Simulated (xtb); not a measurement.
xtb input (GFN1-xTB):

```bash
xtb mol.xyz --gfn 1 --opt tight --chrg 1 --uhf 0
```
mol.xyz:
```
2

Ca    -0.00000000    -0.00000000    -1.07099997
Cl     0.00000000     0.00000000     1.25999996
```

End of the output:

```
         :::::::::::::::::::::::::::::::::::::::::::::::::::::
         ::                     SUMMARY                     ::
         :::::::::::::::::::::::::::::::::::::::::::::::::::::
         :: total energy              -4.508941556584 Eh    ::
         :: gradient norm              0.000371924340 Eh/a0 ::
         :: HOMO-LUMO gap              3.055271640571 eV    ::
         ::.................................................::
         :: SCC energy                -4.521943023788 Eh    ::
         :: -> electrostatic           0.105379090917 Eh    ::
         :: repulsion energy           0.013535737358 Eh    ::
         :: dispersion energy         -0.000534270154 Eh    ::
         :: halogen bond corr.         0.000000000000 Eh    ::
         :: add. restraining           0.000000000000 Eh    ::
         :: total charge               1.000000000000 e     ::
         :::::::::::::::::::::::::::::::::::::::::::::::::::::

           -------------------------------------------------
          |                Property Printout                |
           -------------------------------------------------

    * Orbital Energies and Occupations

         #    Occupation            Energy/Eh            Energy/eV
      -------------------------------------------------------------
         1        2.0000           -1.0584281             -28.8013
         2        2.0000           -0.6242574             -16.9869
         3        2.0000           -0.6195062             -16.8576
         4        2.0000           -0.6195062             -16.8576 (HOMO)
         5                         -0.5072271             -13.8024 (LUMO)
         6                         -0.3799476             -10.3389
         7                         -0.3799476             -10.3389
         8                         -0.3657054              -9.9513
         9                         -0.3556327              -9.6773
        10                         -0.3556327              -9.6773
        11                         -0.2811440              -7.6503
        12                         -0.2811440              -7.6503
        13                         -0.1898229              -5.1653
        14                         -0.1892162              -5.1488
        15                         -0.1892162              -5.1488
       ...                                ...                  ...
        18                          0.0139483               0.3796
      -------------------------------------------------------------
                  HL-Gap            0.1122792 Eh            3.0553 eV
             Fermi-level           -0.5633667 Eh          -15.3300 eV

  Mulliken/CM5 charges         n(s)   n(p)   n(d)
     1Ca    1.07761  1.21523   0.384  0.205  0.334
     2Cl   -0.07761 -0.21523   1.902  5.177 -0.002

Wiberg/Mayer (AO) data.
largest (>0.10) Wiberg bond orders for each atom

 ---------------------------------------------------------------------------
     #   Z sym  total        # sym  WBO       # sym  WBO       # sym  WBO
 ---------------------------------------------------------------------------
     1  20 Ca   1.583 --     2 Cl   1.583
     2  17 Cl   1.583 --     1 Ca   1.583
 ---------------------------------------------------------------------------

Topologies differ in total number of bonds
Writing topology from bond orders to xtbtopo.mol

 dipole moment from electron density (au)
     X       Y       Z
   0.0000   0.0000  -3.8780  total (Debye):    9.857

           -------------------------------------------------
          |                Geometry Summary                 |
           -------------------------------------------------

      molecular mass/u    :       75.5309601
   center of mass at/Å    :        0.0000000      -0.0000000       0.0246088
  moments of inertia/u·Å² :       -0.2566156E-55   0.9802766E+02   0.9802766E+02
rotational constants/cm⁻¹ :       -0.6569217E+57   0.1719681E+00   0.1719681E+00

 * 1 selected distances

     #   Z          #   Z                                           value/Å
     0   0          0   0                                         0.0000000 (max)

 * 0 distinct bonds (by element types)

   Z      Z             #   av. dist./Å        max./Å        min./Å

optimized geometry written to: xtbopt.xyz

           -------------------------------------------------
Note: The following floating-point exceptions are signalling: IEEE_DENORMAL
normal termination of xtb
          | TOTAL ENERGY               -4.508941556584 Eh   |
          | GRADIENT NORM               0.000371924340 Eh/α |
          | HOMO-LUMO GAP               3.055271640571 eV   |
           -------------------------------------------------

------------------------------------------------------------------------
------------------------------------------------------------------------
 total:
 SCF:
 ANC optimizer:
```
